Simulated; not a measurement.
`[AlH2]/[CH]=C/B[SiH3]` and `CC/C=[CH]/[AlH2]` differ in one atom or group.

PBE0-D4/def2-TZVP geometries, multiplicity 1. Each molecule was computed in one conformer, which needn't be the lowest.

| property | `[AlH2]/[CH]=C/B[SiH3]` |
| --- | --- |
| LUMO energy (PBE/def2-TZVPP) / eV | -3.81 |
| HOMO–LUMO gap (PBE/def2-TZVPP) / eV | 2.68 |
| size of the dipole moment (B3LYP/def2-TZVPP) / D | 1.29 |
| HOMO energy (B3LYP/def2-TZVPP) / eV | -7.51 |
| HOMO–LUMO gap (ωB97M-V/def2-TZVPP) / eV | 8.80 |
| HOMO energy (PBE0/def2-TZVPP) / eV | -7.70 |

**Question.** Give the same properties after the change, and the shifts. (Best estimate.)

**Answer.** Computed: 
| property | `CC/C=[CH]/[AlH2]` | shift |
| --- | --- | --- |
| LUMO energy (PBE/def2-TZVPP) / eV | -2.28 | 1.53 |
| HOMO–LUMO gap (PBE/def2-TZVPP) / eV | 4.32 | 1.64 |
| size of the dipole moment (B3LYP/def2-TZVPP) / D | 1.59 | 0.30 |
| HOMO energy (B3LYP/def2-TZVPP) / eV | -7.42 | 0.09 |
| HOMO–LUMO gap (ωB97M-V/def2-TZVPP) / eV | 10.06 | 1.26 |
| HOMO energy (PBE0/def2-TZVPP) / eV | -7.65 | 0.05 |

With PBE0 the HOMO rises by 0.05 eV and the LUMO rises by 1.46 eV, so the gap widens by about 1.41 eV. PBE moves the HOMO by -0.11 eV and ωB97M-V by -0.01 eV. Dipoles are sizes alone; their direction can turn.

B3LYP here is the variant with VWN-RPA as its local correlation; programs differ in this.

Positive LUMOs are unbound, so they and the gaps depend on the basis.

Wall-clock times of runs on species here (13 to 14 atoms): PBE0-D4/def2-TZVPP single point (2 runs), 1.4 to 3.4 s each; wB97M-V/def2-TZVPP single point (2 runs), 5.5 to 14 s each; PBE0-D4/def2-TZVP relaxation (2 runs), 31 to 83 s each. They ran on 4 threads of AMD EPYC 9R45 or Arm Neoverse V1. The hosts were shared with other jobs. The program was a development build.
